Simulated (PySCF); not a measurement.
The same groups moved round the core (thieno[3,2-b]thiophene methoxy+silyl). Isolated molecules, 0 K electronic values unless said otherwise. One relaxed conformer stands for each flexible species; it need not be the lowest. Strings in code marks are SMILES.

These are B3LYP-D3(BJ)/def2-TZVP // PBE0-D3(BJ)/def2-SVP (PySCF) values and carry that method's errors. B3LYP has the VWN-RPA correlation part, as in Gaussian. Delta-SCF ions had no search for a lower state. Excitations are Tamm–Dancoff values on a coarser integration grid. The basis has no diffuse functions, so Rydberg states are missing or too high.

| species | HOMO (eV) | S1 oscillator strength | S1–T1 gap (TDA) (eV) | vertical ionisation energy (Delta-SCF) (eV) |
|---|---|---|---|---|
| `COc1c([SiH3])sc2ccsc12` (C–O–C–C torsion 177°) | -5.71 | 0.257 | 1.39 | 7.43 |
| `COc1cc2c(cc(s2)[SiH3])s1` (C–O–C–S torsion 0°) | -5.63 | 0.569 | 1.53 | 7.32 |
| `COc1cc2scc([SiH3])c2s1` (C–O–C–S torsion 0°) | -5.61 | 0.000 | 1.32 | 7.34 |
| `COc1csc2c([SiH3])csc12` (C–O–C–C torsion 0°) | -5.86 | 0.139 | 1.28 | 7.61 |
| `COc1csc2cc([SiH3])sc12` (C–O–C–C torsion 0°) | -5.86 | 0.209 | 1.29 | 7.60 |
| `COc1sc2c(c1[SiH3])scc2` (C–O–C–S torsion 1°) | -5.60 | 0.000 | 1.38 | 7.31 |
